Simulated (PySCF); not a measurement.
# A survey of ¹⁹F NMR shifts

Theory: geometry: GFN2-xTB, shieldings: GIAO PBE0/pcSseg-1, in PySCF 2.14.0 with density-fitted response routines (in vacuum, single conformer, no relativistic terms, equivalent nuclei averaged).

Shieldings were converted by a linear fit to measured shifts: ¹⁹F (scatter 6.0 ppm rms, 7.0 ppm with the 5 outliers that the fit left out vs CFCl3, solution or neat liquid, with a term for F on sp3 carbon). A few per cent of atoms miss by over 2 rms, more outside the fitted compound classes.

(1) Give the ¹⁹F shifts of `CO[SiH2]C([SiH3])=C(F)F`.

(2) Order these by ¹⁹F shift, lowest first.
A. Fc1cccs1
B. FCOc1ccccc1
C. C[C@@H](Cl)C[SiH2][SiH2]CF

## Answers

(1) 
```tsv
compound	environment	δ (ppm)
[CH3:1][O:2][SiH2:3][C:4]([SiH3:5])=[C:6]([F:7])[F:8]	F8: vinylic fluorine	-45.9
[CH3:1][O:2][SiH2:3][C:4]([SiH3:5])=[C:6]([F:7])[F:8]	F7: vinylic fluorine	-50.6
```

(2) C (-261.2 ppm, fluorine on an sp3 carbon), B (-150.8 ppm, fluorine on an sp3 carbon), A (-128.8 ppm, aryl fluorine).

Timing: 4 timed runs behind this (PBE0/pcSseg-1 NMR shielding; inputs of 9 to 20 atoms) took 7.5 to 55 s of wall time each, on one thread of Arm Neoverse N1 or Arm Neoverse V1 (where recorded). Some hosts were shared with other jobs.
